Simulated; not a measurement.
Values are calculated unless marked as measured or tabulated.
Ru V, configuration [Kr] 4d4. Code: a radial shooting solver on a logarithmic mesh with Libxc functionals. Model: scalar-relativistic Kohn-Sham, Wu-Cohen GGA, spin-unpolarised, spherical densities, finite nucleus; Fermi nuclear charge, rms radius 4.4809 fm.

Unscreened Slater integrals over Kohn-Sham orbitals (eV).

integral,value
"F0(4d,4d)",17.956
"F2(4d,4d)",9.1476
"F4(4d,4d)",6.0425
"F0(4d,4p)",19.788
"F2(4d,4p)",9.9261
"G1(4d,4p)",12.493
"G3(4d,4p)",7.6839
"F0(4d,4s)",20.412
"G2(4d,4s)",9.2063
"F0(4d,3d)",24.054
"F2(4d,3d)",4.7227
"F4(4d,3d)",2.0829
"G0(4d,3d)",1.5306
"G2(4d,3d)",1.7469
"G4(4d,3d)",1.3216
"F0(4p,4p)",22.364
"F2(4p,4p)",11.789
"F0(4p,4s)",23.296
"G1(4p,4s)",15.848
"F0(4p,3d)",28.908
"F2(4p,3d)",6.8459
"G1(4p,3d)",2.1959
"G3(4p,3d)",2.1323
"F0(4s,4s)",24.377
"F0(4s,3d)",31.036
"G2(4s,3d)",2.5636
"F0(3d,3d)",64.505
"F2(3d,3d)",31.918
"F4(3d,3d)",20.312

Derived for the open shells (J is the average intra-shell exchange parameter used in DFT+U). 4d: Racah B = F2/49 - 5 F4/441 = 0.1182 eV, C = 35 F4/441 = 0.4796 eV, C/B = 4.06, F4/F2 = 0.661, J = (F2 + F4)/14 = 1.085 eV.

Time and hardware: the run behind this took 0.1 s on one thread (processor not recorded).
